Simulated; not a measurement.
A set of 12 reactions (ligand exchange), with CCSD(T)/CBS values in kJ/mol:

| reaction | ΔE |
| --- | --- |
| `O=C(O)O[SiH2][SiH3]` + `CCN` → `CCN[SiH3]` + `O=C(O)O[SiH3]` | -45.8 |
| `CBC` + `N[SiH](O)F` → `CBO[SiH](N)F` + CH₄ | -138.6 |
| `PS` + `SC=[Se]` → `PSC=[Se]` + H₂S | -3.2 |
| `CB(C)[SiH2]N` + HCl → `CB(C)[SiH2]Cl` + NH₃ | -65.8 |
| `[F][Ga]([F])[SH]` + H–F → `[F][Ga]([F])[F]` + H₂S | 30.3 |
| `BCB(C)O` + HCl → `BCB(C)Cl` + H₂O | 36.2 |
| `[NH2][Y]([F])[Cl]` + CH₃OH → `C[O][Y]([NH2])[Cl]` + H–F | 44.9 |
| `CB(N)F` + `CC(=O)O` → `CB(F)OC(C)=O` + NH₃ | 12.8 |
| `C[O][Mg][O]C` + HBr → `C[O][Mg][Br]` + CH₃OH | -92.7 |
| `C=CCN[SiH2]Cl` + `CCO` → `CCO[SiH2]Cl` + `C=CCN` | -33.5 |
| `[F][Sn]([F])([Cl])[Br]` + HCl → `[F][Sn]([Cl])([Cl])[Br]` + H–F | -40.0 |
| `[F][Ge][Br]` + NH₃ → `[NH2][Ge][Br]` + H–F | 33.1 |

Gas-phase electronic energies from the program, PBE0-D4/def2-TZVP geometries. CBS: MP2 limit from def2 TZ/QZ plus the TZ coupled-cluster correction, frozen cores. This one scheme is used for every species. DFT in def2-TZVPP. B3LYP here is the variant with VWN-RPA as its local correlation; programs differ in this. def2 core potentials past Kr. For Br, Ga, Ge, Mg, Se, Sn, Y outer-core shells are correlated without core-valence functions, which leaves a few kJ/mol of doubt a bond. Scalar relativity is left out up to krypton. Each species was taken in one conformer, which may not be the lowest.

(1) Give the mean, mean absolute and largest difference (level minus CCSD(T)/CBS, kJ/mol) for: PBE-D4, PBE0-D4, ωB97X-V, B2PLYP, r2SCAN, B3LYP, MP2/def2-TZVPP, SCS-MP2/def2-TZVPP, CCSD/def2-TZVPP, CCSD(T)/def2-TZVPP, HF/def2-QZVPP, MP2/def2-QZVPP, SCS-MP2/def2-QZVPP, CCSD/CBS(def2). (An estimate is asked.)

The largest T1 diagnostic in the set is 0.017, for `SC=[Se]` (customary mark 0.02).

CCSD(T)/CBS is a level of theory with its own doubt, and the functionals carry their triple-zeta basis error, so these figures describe this set and don't rank the functionals.

Answers

(1) The calculation gave: 
```tsv
level	mean	mean absolute	largest
PBE-D4	5.3	5.7	20.0
PBE0-D4	2.8	4.9	13.7
ωB97X-V	2.5	5.0	-11.7
B2PLYP	1.2	5.0	-12.1
r2SCAN	3.0	5.2	11.0
B3LYP	3.7	6.7	17.6
MP2/def2-TZVPP	-2.9	3.6	-9.8
SCS-MP2/def2-TZVPP	-2.0	4.3	-14.9
CCSD/def2-TZVPP	-0.3	3.4	-12.3
CCSD(T)/def2-TZVPP	-0.4	2.6	-10.1
HF/def2-QZVPP	-2.6	11.8	-25.5
MP2/def2-QZVPP	-2.6	3.3	-10.1
SCS-MP2/def2-QZVPP	-1.8	3.2	-12.4
CCSD/CBS(def2)	0.1	1.3	-2.6
```

Wall times of runs on species here (2 to 15 atoms): PBE-D4/def2-TZVPP single point (39 runs), 0.2 to 23 s each on 2 to 4 threads, plus one NVIDIA H100 GPU for 4 of the runs; wB97X-V/def2-TZVPP single point (39 runs), 0.4 to 37 s each on 2 to 4 threads, plus one NVIDIA H100 GPU for 4 of the runs; PBE0-D4/def2-TZVP relaxation (39 runs), 0.6 s to 6.6 min each on 2 to 4 threads, plus one NVIDIA H100 GPU for 4 of the runs; PBE0-D4/def2-TZVP vibrational analysis (33 runs), 0.8 s to 9.1 min each on 2 to 4 threads. They ran on various AMD EPYC, Arm Neoverse and Intel Xeon processors (where recorded). Some hosts and some GPUs were shared, so the times are rough. The program was a development build.
